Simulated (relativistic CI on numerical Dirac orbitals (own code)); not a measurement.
## Line list: Electric-dipole lines, Fm XLVIII

Method of calculation: Dirac-Coulomb-Breit CI, separate exchange-only KLI orbitals for each configuration, model QED, unscaled Slater integrals (own radial code, finite nucleus).

CI space (outside the closed core [Ar] 3d10): 4s2 4p6 4d10 4f7, 4s2 4p6 4d9 4f8, 4s2 4p6 4d10 4f6 5s, 4s2 4p5 4d10 4f8, 4s2 4p6 4d10 4f6 5p, 4s2 4p6 4d10 4f5 5s2, 4s 4p6 4d10 4f8, 4s2 4p6 4d10 4f6 6s, 4p6 4d10 4f9, 4p6 4d10 4f7 5s2. Levels of other configurations are missing.

```
λ vac (Å)                           Lower                          Upper   A (s⁻¹)  E lower (eV)  E upper (eV)
   30.127    4s2 4p6 4d10 4f7 4D°_7/2 [1]   4s2 4p6 4d9 4f8 4F_9/2 [396]  7.85e+11         0.000       411.545
   30.145    4s2 4p6 4d10 4f7 4D°_7/2 [1]   4s2 4p6 4d9 4f8 2G_9/2 [393]  2.28e+11         0.000       411.286
   30.185    4s2 4p6 4d10 4f7 4D°_7/2 [1]   4s2 4p6 4d9 4f8 4F_9/2 [390]  1.37e+12         0.000       410.753
   30.557    4s2 4p6 4d10 4f7 4D°_7/2 [1]   4s2 4p6 4d9 4f8 6F_9/2 [364]  1.12e+10         0.000       405.741
   30.701    4s2 4p6 4d10 4f7 4D°_7/2 [1]   4s2 4p6 4d9 4f8 4H_9/2 [358]  1.48e+10         0.000       403.849
   31.209    4s2 4p6 4d10 4f7 8S°_7/2 [2]   4s2 4p6 4d9 4f8 4F_9/2 [396]  1.57e+11        14.277       411.545
   31.230    4s2 4p6 4d10 4f7 8S°_7/2 [2]   4s2 4p6 4d9 4f8 2G_9/2 [393]  1.92e+10        14.277       411.286
   31.272    4s2 4p6 4d10 4f7 8S°_7/2 [2]   4s2 4p6 4d9 4f8 4F_9/2 [390]  3.98e+10        14.277       410.753
   31.537    4s2 4p6 4d10 4f7 8S°_7/2 [2]   4s2 4p6 4d9 4f8 4F_9/2 [374]  2.74e+10        14.277       407.411
   31.672    4s2 4p6 4d10 4f7 8S°_7/2 [2]   4s2 4p6 4d9 4f8 6F_9/2 [364]  1.61e+10        14.277       405.741
   31.775    4s2 4p6 4d10 4f7 4H°_9/2 [4]   4s2 4p6 4d9 4f8 4F_9/2 [396]  4.23e+10        21.356       411.545
   31.826    4s2 4p6 4d10 4f7 8S°_7/2 [2]   4s2 4p6 4d9 4f8 4H_9/2 [358]  5.86e+10        14.277       403.849
   31.947    4s2 4p6 4d10 4f7 4H°_9/2 [4]  4s2 4p6 4d9 4f8 6G_11/2 [383]  4.20e+10        21.356       409.445
   32.038   4s2 4p6 4d10 4f7 2H°_11/2 [7]  4s2 4p6 4d9 4f8 4H_13/2 [400]  1.98e+10        25.390       412.382
   32.051    4s2 4p6 4d10 4f7 4H°_9/2 [4]  4s2 4p6 4d9 4f8 6G_11/2 [379]  6.14e+10        21.356       408.189
   32.063    4s2 4p6 4d10 4f7 4D°_7/2 [1]   4s2 4p6 4d9 4f8 4F_9/2 [334]  1.13e+11         0.000       386.694
   32.075    4s2 4p6 4d10 4f7 8S°_7/2 [2]   4s2 4p6 4d9 4f8 4G_9/2 [350]  5.06e+10        14.277       400.820
   32.082    4s2 4p6 4d10 4f7 4D°_7/2 [6]   4s2 4p6 4d9 4f8 4F_9/2 [396]  7.46e+10        25.086       411.545
   32.089   4s2 4p6 4d10 4f7 2H°_11/2 [7]  4s2 4p6 4d9 4f8 4H_11/2 [398]  1.92e+10        25.390       411.765
   32.098   4s2 4p6 4d10 4f7 4K°_17/2 [5]  4s2 4p6 4d9 4f8 4L_19/2 [382]  2.66e+10        23.047       409.314
   32.106   4s2 4p6 4d10 4f7 2H°_11/2 [7]  4s2 4p6 4d9 4f8 2I_13/2 [397]  1.49e+10        25.390       411.558
   32.178    4s2 4p6 4d10 4f7 4D°_5/2 [3]   4s2 4p6 4d9 4f8 4F_7/2 [367]  4.90e+10        21.234       406.546
   32.303   4s2 4p6 4d10 4f7 4K°_17/2 [5]  4s2 4p6 4d9 4f8 4L_19/2 [370]  2.36e+10        23.047       406.867
   32.346   4s2 4p6 4d10 4f7 2I°_13/2 [8]  4s2 4p6 4d9 4f8 4I_15/2 [385]  3.53e+10        26.206       409.511
   32.362    4s2 4p6 4d10 4f7 4H°_9/2 [4]  4s2 4p6 4d9 4f8 6F_11/2 [361]  3.77e+10        21.356       404.473
   32.548  4s2 4p6 4d10 4f7 4H°_11/2 [12]  4s2 4p6 4d9 4f8 4H_13/2 [400]  2.90e+10        31.453       412.382
   32.569  4s2 4p6 4d10 4f7 4K°_15/2 [11]  4s2 4p6 4d9 4f8 4I_15/2 [385]  1.50e+10        28.833       409.511
   32.586    4s2 4p6 4d10 4f7 4H°_9/2 [4]  4s2 4p6 4d9 4f8 8D_11/2 [355]  1.13e+10        21.356       401.844
   32.618  4s2 4p6 4d10 4f7 4H°_11/2 [12]  4s2 4p6 4d9 4f8 2I_13/2 [397]  5.22e+10        31.453       411.558
   32.957   4s2 4p6 4d10 4f7 4K°_17/2 [5]  4s2 4p6 4d9 4f8 6K_19/2 [348]  9.34e+09        23.047       399.252
```

Terms are leading LS components. Brackets give the number of a level in order of energy, since labels repeat. The list gives strong lines, with weight on those to low levels, without lines whose two gauges differ by over a factor of 2.5, among the lowest 400 of 8893 levels, so that lines to higher ones, which can be the strongest, are missing. Levels whose partners in the same complex of configurations lie outside the list can be far off, and so can their lines. Rates are taken at the computed energies, electric ones in the length gauge.

At this charge energies of transitions that change n are usually good to better than 1 %, and those within a shell (Δn = 0) to a few per cent.

LS names give the leading component of a level, which can be under half, so a name can repeat, a term be missing and a line seem to break the LS rules.

Timing: the calculation behind this took 10 s on one thread (processor not recorded).
